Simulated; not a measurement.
Worked example: SiH(CH3)(SiH3)2 + C2H3N → SiH(NH2)(SiH3)2 + C3H4

Species: SiH(CH3)(SiH3)2, singlet; C2H3N `C#CN`, singlet; SiH(NH2)(SiH3)2, singlet; C3H4 (propyne) `C#CC`, singlet. The partners trade CH3 for NH2: Si–CH3 and C–NH2 bonds give way to Si–NH2 and C–CH3.

Shapes, held fixed at every level: PBE0-D4/def2-TZVP. Flexible molecules stand in one conformer, not always the lowest. Programs: an electronic-structure code. The zero-point and thermal change to 298 K, harmonic and unscaled (PBE0-D4/def2-TZVP), is +1.1 kJ/mol.

At CCSD(T)/CBS estimate; 1 Eh = 2625.50 kJ/mol:

```
        species  energy (Eh)
SiH(CH3)(SiH3)2  -911.301401
          C2H3N  -132.528926
SiH(NH2)(SiH3)2  -927.364050
           C3H4  -116.496267
```

Q: Work out ΔH(298 K) of the reaction at this level.

A: 
1. Products less reactants: (-927.364050) + (-116.496267) − [(-911.301401) + (-132.528926)] = -0.029990 Eh = -78.7 kJ/mol.
2. With the thermal change: -78.7 + (+1.1) = -77.6 kJ/mol.

Other levels give -76.8 (CCSD/def2-TZVPP) to -70.0 kJ/mol (B3LYP-D4/def2-TZVPP). No measured value is set beside it here. The CBS estimate extrapolates MP2 from def2-TZVPP and def2-QZVPP and adds CCSD(T) − MP2 in the triple-zeta set, cores frozen.

Run times: 24 of the runs behind this (inputs of 6 to 14 atoms) took 0.65 s to 3.7 min of wall time each (median 3.2 s), on 2 to 4 threads of AMD EPYC 9R45 or Arm Neoverse V1 (where recorded). Some hosts were shared, so the times are rough. The program was a development build.
